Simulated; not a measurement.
H₈SSi₃, SMILES `[SiH3][SiH2]S[SiH3]`. Charge 0, multiplicity 1.

```xyz
12

Si    0.390    2.031    0.620
Si    1.098    0.201   -0.653
S    -0.567   -0.655   -1.706
Si   -1.230   -1.938   -0.132
H    -0.669    1.604    1.573
H     1.526    2.612    1.388
H    -0.164    3.071   -0.287
H     1.721   -0.842    0.209
H     2.084    0.621   -1.683
H    -1.317   -1.191    1.149
H    -0.299   -3.081    0.045
H    -2.572   -2.431   -0.525
```

(1) List the harmonic frequencies (cm⁻¹, unscaled) at PBE0-D4/def2-TZVP. (Best estimate.)

(2) Is this a minimum?

(3) Give the ideal-gas thermochemistry at 298.15 K and 1 bar (rigid rotor, harmonic oscillator; point group C1, symmetry number 1).

Answers

(1) The program gave: 48, 82, 101, 118, 135, 344, 407, 496, 511, 519, 562, 627, 637, 720, 774, 873, 916, 926, 932, 934, 940, 951, 2196, 2212, 2222, 2223, 2227, 2232, 2235, 2249.

(2) Yes, all 30 modes are real.

(3) Zero-point energy 181.5 kJ/mol; H(298) − E = 207.3 kJ/mol; entropy 392.1 J/(mol·K), of which translation 169.0, rotation 118.8, vibration 104.3; G(298) − E = 90.4 kJ/mol. Modes under 100 cm⁻¹ are hindered rotations or soft bends, so the harmonic entropy is rough.

Wall times of runs on this molecule (12 atoms): PBE0-D4/def2-TZVP relaxation, 69 s; PBE0-D4/def2-TZVP vibrational analysis, 3 min. They ran on 4 threads of Arm Neoverse V1. The hosts were shared, so the times are rough. The program was a development build.
